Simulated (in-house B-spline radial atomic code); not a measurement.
Successive ionisation energies of nobelium; each step leads to the configuration of the next row (after the last: [Kr] 4d8). NIST's values go from ground level to ground level; the uncertainty of those that are theory runs from under 0.1 % in few-electron ions to several per cent in heavy many-electron ones. Computed with a B-spline radial code for spherical atoms: non-relativistic Hartree-Fock, average of the configuration, point nuclei.

This level leaves out relativity, spin-orbit splitting included, which matters for heavy ions.

```json
{"ion": "No41+", "configuration": "[Kr] 4d10 4f14 5s1", "ionisation energy (eV)": "1536.3", "tabulated value (eV)": "1730", "tabulated kind": "tabulated theory", "computed minus tabulated (eV)": "-194", "highest orbital": "5s", "largest mean radius (bohr)": "0.56894"}
{"ion": "No42+", "configuration": "[Kr] 4d10 4f14", "ionisation energy (eV)": "2121.5", "tabulated value (eV)": "1920", "tabulated kind": "tabulated theory", "computed minus tabulated (eV)": "201", "highest orbital": "4f", "largest mean radius (bohr)": "0.31309"}
{"ion": "No43+", "configuration": "[Kr] 4d10 4f13", "ionisation energy (eV)": "2199.8", "tabulated value (eV)": "2010", "tabulated kind": "tabulated theory", "computed minus tabulated (eV)": "190", "highest orbital": "4f", "largest mean radius (bohr)": "0.31184"}
{"ion": "No44+", "configuration": "[Kr] 4d10 4f12", "ionisation energy (eV)": "2279.2", "tabulated value (eV)": "2110", "tabulated kind": "tabulated theory", "computed minus tabulated (eV)": "169", "highest orbital": "4f", "largest mean radius (bohr)": "0.31059"}
{"ion": "No45+", "configuration": "[Kr] 4d10 4f11", "ionisation energy (eV)": "2359.6", "tabulated value (eV)": "2200", "tabulated kind": "tabulated theory", "computed minus tabulated (eV)": "160", "highest orbital": "4f", "largest mean radius (bohr)": "0.30934"}
{"ion": "No46+", "configuration": "[Kr] 4d10 4f10", "ionisation energy (eV)": "2441.0", "tabulated value (eV)": "2290", "tabulated kind": "tabulated theory", "computed minus tabulated (eV)": "151", "highest orbital": "4f", "largest mean radius (bohr)": "0.30808"}
{"ion": "No47+", "configuration": "[Kr] 4d10 4f9", "ionisation energy (eV)": "?", "tabulated value (eV)": "?", "tabulated kind": "tabulated theory", "computed minus tabulated (eV)": "?", "highest orbital": "?", "largest mean radius (bohr)": "?"}
{"ion": "No48+", "configuration": "[Kr] 4d10 4f8", "ionisation energy (eV)": "?", "tabulated value (eV)": "?", "tabulated kind": "tabulated theory", "computed minus tabulated (eV)": "?", "highest orbital": "?", "largest mean radius (bohr)": "?"}
{"ion": "No49+", "configuration": "[Kr] 4d10 4f7", "ionisation energy (eV)": "2691.2", "tabulated value (eV)": "2570", "tabulated kind": "tabulated theory", "computed minus tabulated (eV)": "121", "highest orbital": "4f", "largest mean radius (bohr)": "0.30433"}
{"ion": "No50+", "configuration": "[Kr] 4d10 4f6", "ionisation energy (eV)": "?", "tabulated value (eV)": "?", "tabulated kind": "tabulated theory", "computed minus tabulated (eV)": "?", "highest orbital": "?", "largest mean radius (bohr)": "?"}
{"ion": "No51+", "configuration": "[Kr] 4d10 4f5", "ionisation energy (eV)": "2862.9", "tabulated value (eV)": "2760", "tabulated kind": "tabulated theory", "computed minus tabulated (eV)": "103", "highest orbital": "4f", "largest mean radius (bohr)": "0.30183"}
{"ion": "No52+", "configuration": "[Kr] 4d10 4f4", "ionisation energy (eV)": "2950.3", "tabulated value (eV)": "2860", "tabulated kind": "tabulated theory", "computed minus tabulated (eV)": "90", "highest orbital": "4f", "largest mean radius (bohr)": "0.30059"}
{"ion": "No53+", "configuration": "[Kr] 4d10 4f3", "ionisation energy (eV)": "3038.6", "tabulated value (eV)": "2950", "tabulated kind": "tabulated theory", "computed minus tabulated (eV)": "89", "highest orbital": "4f", "largest mean radius (bohr)": "0.29934"}
{"ion": "No54+", "configuration": "[Kr] 4d10 4f2", "ionisation energy (eV)": "3127.9", "tabulated value (eV)": "3050", "tabulated kind": "tabulated theory", "computed minus tabulated (eV)": "78", "highest orbital": "4f", "largest mean radius (bohr)": "0.29811"}
{"ion": "No55+", "configuration": "[Kr] 4d10 4f1", "ionisation energy (eV)": "3218.2", "tabulated value (eV)": "3140", "tabulated kind": "tabulated theory", "computed minus tabulated (eV)": "78", "highest orbital": "4f", "largest mean radius (bohr)": "0.29687"}
{"ion": "No56+", "configuration": "[Kr] 4d10", "ionisation energy (eV)": "3640.2", "tabulated value (eV)": "3627", "tabulated kind": "tabulated theory", "computed minus tabulated (eV)": "13", "highest orbital": "4d", "largest mean radius (bohr)": "0.29564"}
{"ion": "No57+", "configuration": "[Kr] 4d9", "ionisation energy (eV)": "3722.2", "tabulated value (eV)": "3705", "tabulated kind": "tabulated theory", "computed minus tabulated (eV)": "17", "highest orbital": "4d", "largest mean radius (bohr)": "0.29463"}
```

Task: Fill in the row of No47+.

Result: ionisation energy (eV): 2523.4; tabulated value (eV): 2380; computed minus tabulated (eV): 143; highest orbital: 4f; largest mean radius (bohr): 0.30683.

Task: Fill in the row of No48+.

Result: ionisation energy (eV): 2606.8; tabulated value (eV): 2470; computed minus tabulated (eV): 137; highest orbital: 4f; largest mean radius (bohr): 0.30558.

Task: Fill in the row of No50+.

Result: ionisation energy (eV): 2776.6; tabulated value (eV): 2680; computed minus tabulated (eV): 97; highest orbital: 4f; largest mean radius (bohr): 0.30308.

Timing: 18 timed runs behind this took 0.05 to 0.09 s of wall time each (median 0.08 s), on one thread (processor not recorded).
